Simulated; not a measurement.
Consider the formal exchange of groups at the Al–C bond: `[CH3][AlH][CH]=N` + `[SiH3][SbH2]` → `[CH3][AlH][SiH2][SbH2]` + `C=N`.

Calculated with an electronic-structure code (gas phase, PBE0-D4/def2-TZVP geometries, no zero-point term in ΔE). CCSD(T)/CBS adds triple-zeta CCSD(T) − MP2 to the extrapolated MP2 energy (def2 sets, frozen cores). This one scheme is used for every species. Functionals use def2-TZVPP. Elements past krypton have def2 core potentials. For Sb outer-core shells are correlated without core-valence functions, which leaves a few kJ/mol of doubt a bond. Each species was taken in one conformer, which may not be the lowest.

```json
{"level": "B97M-V", "ΔE (kcal/mol)": "-9.7"}
{"level": "r2SCAN", "ΔE (kcal/mol)": "-10.4"}
```

(1) What does CCSD(T)/CBS give? (An estimate is asked.)

Largest T1 diagnostic among the species: 0.014.

## Answers

(1) Computed: -9.2 kcal/mol. The listed levels differ from it by -0.5, -1.2 kcal/mol.

In def2-TZVPP, CCSD(T) changes the Hartree–Fock value by −8.1 kcal/mol (the triples alone add −1.4 kcal/mol) and MP2 changes it by −7.9 kcal/mol. From PBE to PBE0 (25 % exact exchange), in def2-TZVPP and without D4, ΔE moves by +0.8 kcal/mol. At CCSD(T), def2-SVP lies +2.4 kcal/mol from the extrapolated value and def2-TZVPP +0.6 kcal/mol.

CCSD(T)/CBS has its own doubt, a few kJ/mol and more with outer-core shells, so smaller differences from it don't rank the levels.

Wall times of runs on species here (5 to 12 atoms): CCSD(T)/def2-SVP single point (4 runs), 0.6 to 8 s each; B97M-V/def2-TZVPP single point (4 runs), 3.2 to 13 s each; PBE0-D4/def2-TZVP relaxation (4 runs), 8.5 to 63 s each; PBE0-D4/def2-TZVP vibrational analysis (4 runs), 11 s to 3.7 min each. They ran on 2 to 4 threads of Arm Neoverse V1 or Arm Neoverse V2 (where recorded). Some hosts were shared, and the program was a development build.
